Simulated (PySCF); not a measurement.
The same groups moved round the core (cyclohexane boryl+boryl). Gas-phase values, no solvent. One relaxed conformer stands for each flexible species; it need not be the lowest. Strings in code marks are SMILES.

Quantity: electronic energy of isomers of C6H14B2 relative to `BC1(B)CCCCC1`, in kcal/mol.

Case: `B[C@H]1CC[C@@H](B)CC1`. Geometry of `B[C@H]1CC[C@@H](B)CC1` (neutral, multiplicity 1, Å):

```xyz
22

B      2.4651    -0.1629    -0.6051
C      1.4855     0.0344     0.5894
C      0.6702     1.3381     0.5934
C     -0.4934     1.2474    -0.4008
C     -1.3937     0.0249    -0.1417
B     -2.7369    -0.0404    -0.9207
C     -0.5742    -1.2759    -0.0501
C      0.5901    -1.1651     0.9413
H      2.8620    -1.2669    -0.9002
H      2.9287     0.7919    -1.1853
H      2.2879     0.1173     1.3706
H      1.3146     2.1976     0.3478
H      0.2609     1.5223     1.6041
H     -1.0946     2.1706    -0.3805
H     -0.0795     1.1722    -1.4244
H     -1.8652     0.1805     0.8694
H     -3.2598     0.9699    -1.3319
H     -3.3263    -1.0894    -1.0443
H     -1.2319    -2.1191     0.2158
H     -0.1653    -1.5085    -1.0518
H      0.1789    -1.0410     1.9603
H      1.1772    -2.0977     0.9447
```

Question: Give the electronic energy of isomers of C6H14B2 relative to `BC1(B)CCCCC1` at the level PBE-D3(BJ)/def2-TZVP // B3LYP-D3(BJ)/def2-SVP (PySCF).

Answer: 3.43 kcal/mol.
